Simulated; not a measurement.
# A basis-limit estimate, worked out

An elementary step of C2H8BN, closed shell (C₂H₈BN ([CH3][B]([CH3])[NH2]) → C₂H₅B ([CH2][B][CH3]) + NH₃ (still joined by a long B–N bond); bonds formed: N2–H4; bonds broken: C3–H4; bonds weakened to dative contacts: B1–N2). “Start” is the structure reached by relaxing down from the saddle towards the reactants; PBE0-D4/def2-TZVP structures. The saddle:

B1  (-0.112, -0.046, -0.172)
N2  (0.937, -1.000, 0.501)
C3  (-1.427, -0.564, 0.199)
H4  (-0.185, -0.769, 1.109)
C5  (0.366, 1.355, -0.685)
H6  (1.073, -1.929, 0.131)
H7  (1.796, -0.597, 0.842)
H8  (-1.630, -1.612, 0.420)
H9  (-2.325, 0.043, 0.140)
H10  (1.013, 1.870, 0.033)
H11  (0.962, 1.231, -1.598)
H12  (-0.468, 2.017, -0.921)
(Å)

Basis: def2-TZVPP and def2-QZVPP; cores frozen in the correlated methods.

Energies in eV:

| quantity | saddle | start |
| --- | --- | --- |
| Hartree–Fock, triple zeta (X = 3) | -4340.51214 | -4344.52143 |
| Hartree–Fock, quadruple zeta (X = 4) | -4340.72383 | -4344.73531 |
| MP2 correlation, X = 3 | -19.07537 | -18.39656 |
| MP2 correlation, X = 4 | -20.28153 | -19.59443 |
| CCSD(T) correlation, X = 3 | -20.91426 | -20.30212 |

Task: Work out the barrier at the basis limit: extrapolate Hartree–Fock as E(X) = E∞ + A exp(−7.88 √X) and the MP2 correlation as E(X) = E∞ + B X^−2.97 (the exponents that Neese and Valeev fitted for def2-TZVPP and QZVPP), then add CCSD(T) − MP2 in triple zeta.

Result: Each step is linear, so take the differences first (saddle − start): Hartree–Fock 4.00929 (X = 3) and 4.01148 (X = 4); MP2 correlation -0.67881 and -0.68710; CCSD(T) correlation -0.61214.
Two points give E∞ = E(4) + w [E(4) − E(3)], with w = 1/(exp(7.88 (2 − √3)) − 1) = 0.1377 for Hartree–Fock and w = 1/((4/3)^2.97 − 1) = 0.7407 for the correlation.
Hartree–Fock: 4.01148 + 0.1377 × 0.00219 = 4.0118 eV.
MP2 correlation: -0.68710 + 0.7407 × (-0.00829) = -0.6932 eV.
CCSD(T) − MP2: -0.61214 − (-0.67881) = 0.0667 eV.
Sum: 4.0118 + (-0.6932) + 0.0667 = 3.3853 eV, or 78.07 kcal/mol. Plain CCSD(T) in triple zeta gives 3.3971 eV, so the larger basis shifts the result by -0.0118 eV.

T1 diagnostic: at most 0.012.

Labels in which every atom is bracketed show which atoms are joined, not bond orders.

For scale, one of the runs: CCSD(T)/def2-TZVPP, 236 basis functions, launched by `dft run in.yaml --threads 4 --pin off --events-out ev --progress --plain --max-ram 9574MiB`. The run took 98 s on 4 CPU threads of an Intel Xeon (shared host), with 4.5 GiB of host memory at its peak.
